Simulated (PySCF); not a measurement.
# NMR parameters of ZrMe4

ZrMe4, C4H12Zr, point group C1.

Geometry (Å), atoms numbered from 1 in this order:
```xyz
17

Zr   -0.0048    0.0000   -0.0003
C     0.1206   -0.0772    2.2099
H    -0.4722    0.7306    2.6774
H     1.1658    0.0339    2.5534
H    -0.2586   -1.0393    2.6012
C     2.0417    0.0088   -0.8458
H     2.2022   -0.8562   -1.5160
H     2.8074   -0.0414   -0.0495
H     2.2341    0.9250   -1.4344
C    -1.0689    1.8441   -0.6145
H    -0.4068    2.5212   -1.1859
H    -1.4357    2.4055    0.2652
H    -1.9442    1.6215   -1.2526
C    -1.1017   -1.7781   -0.7369
H    -1.4301   -2.4220    0.1000
H    -0.4738   -2.3946   -1.4065
H    -2.0037   -1.4824   -1.3043
```

GIAO calculations in PySCF 2.14.0 with density-fitted response routines on the PBE0-D3(BJ)/def2-SVP structure: isolated species, scalar relativity only through the core potential, equivalent atoms averaged; basis pcSseg-1 (def2-TZVP on Zr).

Question: Give the isotropic shieldings (ppm) with KT2, PBE0.

Answer: 
| atoms | environment | KT2 | PBE0 |
| --- | --- | --- | --- |
| C2/C6/C10/C14 | carbon bonded to Zr, 3 H | 137.8 | 140.7 |
| H3/H4/H5/H7/H8/H9/H11/H12/H13/H15/H16/H17 | hydrogen on a carbon bonded to Zr | 29.94 | 30.27 |
| HOMO–LUMO gap (eV) | – | 4.28 | 6.69 |

Question: And the chemical shifts, against references computed in the same way?

Answer: 
```csv
atoms,"nucleus, reference",KT2,PBE0
C2/C6/C10/C14,"13C, TMS",45.5,43.7
H3/H4/H5/H7/H8/H9/H11/H12/H13/H15/H16/H17,"1H, TMS",1.24,1.00
```

Question: Which part of the shielding of C2/C6/C10/C14 depends on the functional?

Answer: Diamagnetic: KT2 258, PBE0 257 ppm; paramagnetic: KT2 -120, PBE0 -116 ppm. The diamagnetic part, set mainly by inner electrons, hardly moves; the paramagnetic part goes with low-lying magnetically allowed excitations and carries the spread.

Zr is described by an effective core potential, so it has no shielding of its own here; spin–orbit effects on the atoms bonded to it, which can be large, are absent, and the values of these neighbours are rough.

Wall time of the runs with 17 atoms in the input: KT2/pcSseg-1 Zr:def2-TZVP NMR shielding, 47 s; PBE0/pcSseg-1 Zr:def2-TZVP NMR shielding, 82 s. They ran on one thread of Intel Xeon at 2.5 GHz. Each time covers all that its run computed. The hosts were shared with other jobs, which can slow a run.
